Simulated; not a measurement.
Q: Ionisation of the californium ion Cf92+, [He] 2s2 2p2, to [He] 2s2 2p1 as the strength of local exchange is varied. Calculated with a radial shooting solver on a logarithmic mesh with Libxc functionals: scalar-relativistic Kohn-Sham, Slater X-alpha exchange (alpha = 2/3 is LDA exchange), no correlation, spin-unpolarised, spherical densities, finite nucleus; Fermi nuclear charge, rms radius 5.84 fm (estimated from 0.836 A^(1/3) + 0.57 fm).

| alpha | E(Cf92+) (hartree) | exchange (hartree) | IE (eV) | -e of the level emptied (eV) | <r> of it (bohr) |
|---|---|---|---|---|---|
| 0.574 | -16382.1913 | -102.1336 | 32284 | 32051 (2p) | 0.04762 |
| 0.636 | -16393.4283 | -113.2227 | 32321 | 32088 (2p) | 0.04759 |
| 0.667 | -16399.0490 | -118.7714 | 32339 | 32107 (2p) | 0.04758 |
| 0.735 | -16411.3832 | -130.9525 | 32379 | 32149 (2p) | 0.04755 |
| 1.018 | -16462.7896 | -181.7922 | 32546 | 32322 (2p) | 0.04741 |
| ? | -16396.8731 | -116.6232 | 32332 | 32100 (2p) | 0.04759 |

Which alpha was used in the last row?

A: alpha = 0.655. NIST Atomic Spectra Database: 36500 +/- 400 eV (theoretical). The central value is not met in this range of alpha. Spin polarisation and multiplet splitting are left out, so open shells lie too high by an amount that depends on their filling. Spin-orbit splitting is averaged out at the scalar-relativistic level.

Beside tabulated values, note that spin-unpolarised runs miss the spin-polarisation part of the exchange energy of open shells, and scalar-relativistic runs lack spin-orbit coupling.

Time and hardware: 12 timed runs behind this took 0.04 to 0.05 s of wall time each (median 0.04 s), on one thread (processor not recorded).
